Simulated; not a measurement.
Reactions of `C[CH2][Zn][SH]`.

Isolated molecules relaxed with PBE0-D4/def2-TZVP; ΔE leaves out vibrations. CBS: MP2 limit from def2 TZ/QZ plus the TZ coupled-cluster correction, frozen cores. Functionals use def2-TZVPP. Elements past krypton have def2 core potentials. For Cd, Ge, Sn outer-core shells are correlated without core-valence functions, which leaves a few kJ/mol of doubt a bond. Scalar relativity is left out up to krypton. Each species was taken in one conformer, which may not be the lowest.

| reaction | B2PLYP (kcal/mol) | ωB97X-V (kcal/mol) | PBE-D4 (kcal/mol) | CCSD(T)/CBS(def2) (kcal/mol) |
| --- | --- | --- | --- | --- |
| `C[CH2][Zn][SH]` + `[NH2][GeH]([F])[Cl]` → `C[CH2][Zn][NH2]` + `[F][GeH]([SH])[Cl]` | 13.4 | 13.9 | 11.7 | 14.1 |
| `C[CH2][Zn][SH]` + `CCCCN` → `[NH2][Zn][SH]` + `CCCCCC` | -16.8 | -17.4 | -15.4 | -18.4 |
| `C[CH2][Zn][SH]` + `CCC(C)CC` → `C[CH2][Zn][CH2]C` + `CCC(C)S` | 32.0 | 33.0 | 30.4 | 33.3 |
| `C[CH2][Zn][SH]` + `[NH2][Sn][OH]` → `[OH][Zn][SH]` + `C[CH2][Sn][NH2]` | 9.8 | 9.6 | 10.2 | 7.9 |
| `C[CH2][Zn][SH]` + `C#C[SiH2]CO` → `O[CH2][Zn][SH]` + `C#C[SiH2]CC` | 0.6 | 0.6 | 0.2 | 0.8 |
| `C[CH2][Zn][SH]` + `[CH3][AlH][OH]` → `C[CH2][Zn][CH3]` + `[OH][AlH][SH]` | 1.2 | 1.4 | 0.9 | 1.4 |
| `C[CH2][Zn][SH]` + `C[S][AlH2]` → `C[S][Zn][SH]` + `C[CH2][AlH2]` | 5.6 | 4.8 | 6.1 | 4.9 |
| `C[CH2][Zn][SH]` + `[F][Zn][Cl]` → `[SH][Zn][Cl]` + `C[CH2][Zn][F]` | -5.1 | -4.9 | -5.6 | -4.3 |
| `C[CH2][Zn][SH]` + `B[SiH]1BO1` → `[BH2][Zn][CH2]C` + `S[SiH]1BO1` | 15.2 | 13.7 | 17.1 | 15.0 |
| `C[CH2][Zn][SH]` + `[Cl][Cd][Cl]` → `C[CH2][Zn][Cl]` + `[SH][Cd][Cl]` | -5.4 | -4.8 | -5.3 | -5.2 |

Largest T1 diagnostic: 0.021, for `B[SiH]1BO1`.

Wall times of runs on species here (3 to 20 atoms): PBE-D4/def2-TZVPP single point (31 runs), 0.85 to 6 s each on 2 to 4 threads, plus one NVIDIA H100 GPU for 3 of the runs; PBE0-D4/def2-TZVP vibrational analysis (25 runs), 10 s to 7.7 min each on 2 to 4 threads, plus one NVIDIA H100 GPU for 2 of the runs. They ran on various AMD EPYC, Arm Neoverse and Intel Xeon processors (where recorded). Some hosts and some GPUs were shared, and the program was a development build.
